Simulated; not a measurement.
Cm III, 94 electrons, occupied as [Rn] 5f6 6d1 7s1 (not the ground configuration).

Calculated with a radial shooting solver on a logarithmic mesh with Libxc functionals: scalar-relativistic Kohn-Sham, r2SCAN, spin-polarised, spherical densities, finite nucleus; open shells are filled with parallel spins first (spin-orbit coupling, left out, can overturn this in heavy ions); meta-GGA in the generalised Kohn-Sham scheme; Fermi nuclear charge, rms radius 5.8153 fm.

Energy parts (eV):
| part | energy |
|---|---|
| total | -849056.70 |
| kinetic | 1016088.84 |
| electron-nucleus | -2163119.67 |
| Hartree | 311839.50 |
| exchange-correlation | -13865.37 |

Orbitals (lengths in bohr, moments of r in powers of bohr; <r^-3> diverges for s and p1/2):
orbital	occ.	eigenvalue (eV)	<r^4>	<r^-3>	<r>
1s up	1	-128863.9	1.558e-07	-	0.01280
1s down	1	-128863.9	1.558e-07	-	0.01280
2s up	1	-24553.94	0.00002087	-	0.05370
2s down	1	-24553.91	0.00002087	-	0.05370
2p up	3	-20093.53	0.00001987	57070	0.05065
2p down	3	-20093.49	0.00001987	57070	0.05065
3s up	1	-6319.486	0.0007330	-	0.1386
3s down	1	-6318.382	0.0007328	-	0.1386
3p up	3	-5089.794	0.0009046	14110	0.1438
3p down	3	-5088.632	0.0009044	14110	0.1438
3d up	5	-4087.158	0.0007043	1501	0.1312
3d down	5	-4086.259	0.0007040	1501	0.1312
4s up	1	-1677.483	0.01445	-	0.2987
4s down	1	-1676.944	0.01447	-	0.2988
4p up	3	-1275.067	0.02047	3798	0.3233
4p down	3	-1274.720	0.02047	3794	0.3234
4d up	5	-891.6987	0.02547	372.0	0.3349
4d down	5	-891.2574	0.02544	371.6	0.3349
4f up	7	-495.1919	0.02750	84.46	0.3276
4f down	7	-494.2567	0.02738	84.41	0.3275
5s up	1	-400.7809	0.2509	-	0.6161
5s down	1	-397.5915	0.2470	-	0.6137
5p up	3	-274.6779	0.4142	926.7	0.6940
5p down	3	-270.2788	0.4078	941.5	0.6909
5d up	5	-146.2029	0.8043	76.25	0.8038
5d down	5	-140.8560	0.8006	77.54	0.8009
6s up	1	-77.8923	5.542	-	1.329
6s down	1	-73.5010	5.889	-	1.348
6p up	3	-46.0688	13.08	161.5	1.627
6p down	3	-42.7172	13.46	153.3	1.644
5f up	6	-28.2990	5.028	9.273	1.156
5f down	0	-22.8763	5.673	9.124	1.178
7s up	1	-18.3074	170.3	-	3.147
6d up	1	-17.8063	70.61	7.270	2.409
6d down	0	-14.4392	77.04	7.431	2.419
7s down	0	-14.3035	225.2	-	3.307

The highest occupied level is 6d up at -17.806 eV. The configuration is held as typed, so some empty levels lie below it. The density falls to 0.001 e/bohr^3 at r = 4.31 bohr.

The run behind this needed 0.27 s of wall time on one thread (processor not recorded).
